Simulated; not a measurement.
All-electron atom: Hs3+ in [Hg] 5f14 6p5 6d4 7s1 7d1 (not the ground configuration).

Method: Dirac Kohn-Sham, LDA (Slater exchange, Perdew-Zunger correlation), spin-unpolarised, spherical densities, point nucleus; open shells are shared between the two j in proportion to 2j + 1; computed with a radial shooting solver on a logarithmic mesh with Libxc functionals.

Energy parts (eV):
total: -1168430.95
kinetic: 1631168.09
electron-nucleus: -3199582.89
Hartree: 417178.07
exchange-correlation: -17194.22

Orbitals (lengths in bohr, moments of r in powers of bohr):
orbital     occ.  eigenvalue (eV)      <r>  small-component weight
1s1/2          2        -174412.4  0.01045                1.90e-01
2s1/2          2        -34849.89  0.04299                4.63e-02
2p1/2          2        -33731.55  0.03383                4.64e-02
2p3/2          4        -24874.06  0.04656                3.59e-02
3s1/2          2        -9259.574   0.1135                1.62e-02
3p1/2          2        -8761.005   0.1056                1.61e-02
3p3/2          4        -6636.327   0.1283                1.30e-02
3d3/2          4        -5917.461   0.1095                1.29e-02
3d5/2          6        -5539.448   0.1158                1.22e-02
4s1/2          2        -2612.355   0.2440                6.23e-03
4p1/2          2        -2379.880   0.2404                6.12e-03
4p3/2          4        -1783.368   0.2825                4.90e-03
4d3/2          4        -1438.080   0.2743                4.68e-03
4d5/2          6        -1338.564   0.2857                4.43e-03
4f5/2          6        -883.9142   0.2656                4.08e-03
4f7/2          8        -855.0947   0.2709                3.97e-03
5s1/2          2        -679.3885   0.4864                2.31e-03
5p1/2          2        -579.4551   0.4973                2.19e-03
5p3/2          4        -413.1602   0.5824                1.70e-03
5d3/2          4        -272.4880   0.6222                1.46e-03
5d5/2          6        -248.6173   0.6488                1.36e-03
5f5/2          6         -86.1481   0.7874                9.21e-04
5f7/2          8         -81.5974   0.8069                8.82e-04
6s1/2          2        -145.8018    1.018                6.40e-04
6p1/2    1.66667        -112.1454    1.098                5.47e-04
6p3/2    3.33333         -79.9941    1.324                3.81e-04
6d3/2        1.6         -42.2281    1.682                2.30e-04
6d5/2        2.4         -39.3893    1.768                2.08e-04
7s1/2          1         -38.3207    2.283                1.37e-04
7d3/2        0.4         -15.3401    4.103                4.84e-05
7d5/2        0.6         -14.8273    4.239                4.61e-05

The highest occupied level is 7d5/2 at -14.827 eV. The density falls to 0.001 e/bohr^3 at r = 4.74 bohr. Summed over all electrons, <r^2> = 70.65 bohr^2, which gives a Langevin (diamagnetic) susceptibility term of -56 x 10^-6 cm^3/mol.

Run time: the calculation behind this needed 0.27 s of wall time on one thread (processor not recorded).
